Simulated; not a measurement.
The numbers below are computed, except where a source is named.
Species: neutral tellurium. Configuration: [Kr] 4d10 5s2 5p4. Level of theory: scalar-relativistic Kohn-Sham, PBE, spin-unpolarised, spherical densities, finite nucleus; Fermi nuclear charge, rms radius 4.7423 fm (a radial shooting solver on a logarithmic mesh with Libxc functionals).

Normalised radial functions P(r) = r R(r), r in bohr:

r              3p       4s       4d
0.002673   0.0148   0.1386   0.0000
0.003088   0.0190   0.1546   0.0001
0.003566   0.0245   0.1719   0.0001
0.004118   0.0315   0.1901   0.0001
0.004756   0.0405   0.2092   0.0002
0.005537   0.0527   0.2297   0.0003
0.006394   0.0675   0.2491   0.0005
0.007384   0.0862   0.2676   0.0007
0.008528   0.1098   0.2843   0.0011
0.009849   0.1393   0.2980   0.0016
0.01137    0.1760   0.3070   0.0024
0.01314    0.2211   0.3096   0.0035
0.01517    0.2758   0.3036   0.0052
0.01766    0.3454   0.2855   0.0078
0.0204     0.4233   0.2546   0.0114
0.02356    0.5130   0.2082   0.0165
0.0272     0.6134   0.1449   0.0237
0.03142    0.7218   0.0643   0.0339
0.03628    0.8333  -0.0322   0.0479
0.0419     0.9402  -0.1406   0.0670
0.04839    1.0312  -0.2539   0.0924
0.05634    1.0939  -0.3669   0.1277
0.06506    1.1033  -0.4528   0.1705
0.07514    1.0447  -0.5012   0.2231
0.08678    0.9007  -0.4951   0.2855
0.1002     0.6594  -0.4210   0.3557
0.1157     0.3196  -0.2733   0.4299
0.1337    -0.1049  -0.0592   0.5013
0.1544    -0.5821   0.1976   0.5602
0.1797    -1.0888   0.4698   0.5948
0.2075    -1.5082   0.6725   0.5870
0.2397    -1.8072   0.7646   0.5261
0.2768    -1.9410   0.7029   0.4031
0.3197    -1.8933   0.4727   0.2165
0.3692    -1.6835   0.0984  -0.0245
0.4264    -1.3625  -0.3566  -0.2995
0.4924    -0.9991  -0.8028  -0.5782
0.5733    -0.6424  -1.1643  -0.8377
0.6621    -0.3754  -1.3343  -1.0155
0.7646    -0.1929  -1.3171  -1.1032
0.883     -0.0859  -1.1451  -1.0952
1.02      -0.0326  -0.8849  -1.0036
1.178     -0.0104  -0.6089  -0.8537
1.36      -0.0027  -0.3722  -0.6756
1.571     -0.0006  -0.2008  -0.4977
1.829     -0.0001  -0.0905  -0.3327
2.112     0.0000  -0.0365  -0.2095
2.439     0.0000  -0.0125  -0.1209
2.817     0.0000  -0.0035  -0.0633
3.253     0.0000  -0.0008  -0.0297
3.757     0.0000  -0.0001  -0.0123
4.339     0.0000  0.0000  -0.0044
5.011     0.0000  0.0000  -0.0014
5.833     0.0000  0.0000  -0.0003
6.737     0.0000  0.0000  -0.0001
7.78       0.0000  0.0000  0.0000
8.985      0.0000  0.0000  0.0000

3p: eigenvalue -803.92 eV, 1 radial node at r = 0.129 bohr, <r> = 0.320 bohr, 90 % of the charge inside 0.481 bohr. 4s: eigenvalue -164.38 eV, 3 radial nodes at r = 0.0347, 0.138, 0.381 bohr, <r> = 0.765 bohr, 90 % of the charge inside 1.10 bohr. 4d: eigenvalue -41.654 eV, 1 radial node at r = 0.364 bohr, <r> = 0.972 bohr, 90 % of the charge inside 1.49 bohr.

Timing: the run behind this needed 0.13 s of wall time on one thread (processor not recorded).
